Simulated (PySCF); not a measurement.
Bonds: B1-C2 1.613 Å, B1-Cl8 1.830 Å, B1-Cl9 1.833 Å, B1-Cl10 1.833 Å, C2-N3 1.155 Å, N3-C4 1.407 Å. C4 carries H5, H6, H7.

Geometry: PBE0-D3(BJ)/def2-SVP; GIAO shifts from PySCF, gas phase, non-relativistic, averaged over equivalent atoms.

At wB97X-D/pcSseg-1 (155 basis functions, 43 s wall time on 1 thread of an AMD EPYC, shared host):
```json
{"atoms": "B1", "δ (ppm)": "-5.1"}
{"atoms": "C2", "δ (ppm)": "130.4"}
{"atoms": "C4", "δ (ppm)": "26.9"}
{"atoms": "N3", "δ (ppm)": "165.7"}
{"atoms": "H5/H6/H7", "δ (ppm)": "3.34"}
{"atoms": "Cl8/Cl9/Cl10", "δ (ppm)": "106.3"}
```

Chemical shifts δ = σref − σ; BF3·OEt2 for 11B (σref 101.61); 13C (σref 184.54) and 1H (σref 31.38) against TMS; NH3 for 15N (σref 263.98); HCl for 35Cl (σref 939.37), all at this level.

Question: What do these become at PBE0/pcSseg-1?

Answer: 
| atoms | δ at PBE0/pcSseg-1 | change |
| --- | --- | --- |
| B1 | -4.3 | +0.8 |
| C2 | 129.9 | -0.5 |
| C4 | 26.2 | -0.7 |
| N3 | 166.5 | +0.8 |
| H5/H6/H7 | 3.38 | +0.04 |
| Cl8/Cl9/Cl10 | 121.0 | +14.7 |

Chemical shifts δ = σref − σ; 11B (σ = 100.73 ppm) against BF3·OEt2; TMS for 13C (σ = 184.41 ppm), 1H (σ = 31.27 ppm); 15N (σ = 265.67 ppm) against NH3; HCl for 35Cl (σ = 943.27 ppm), all at this level.

The largest change is at Cl8/Cl9/Cl10 (chlorine bonded to B). Cost: 155 basis functions, 54 s wall time on 1 thread of an AMD EPYC, shared host.

A carbon bonded to boron is broadened by the quadrupolar boron nucleus and is often missing from a measured spectrum. Experimental scales use liquid or dissolved standards, which lie at an offset from isolated NH3 (liquid NH3: subtract about 20 ppm). Unscaled 15N shifts of sp2 nitrogen come out 20 to 40 ppm too high even then.
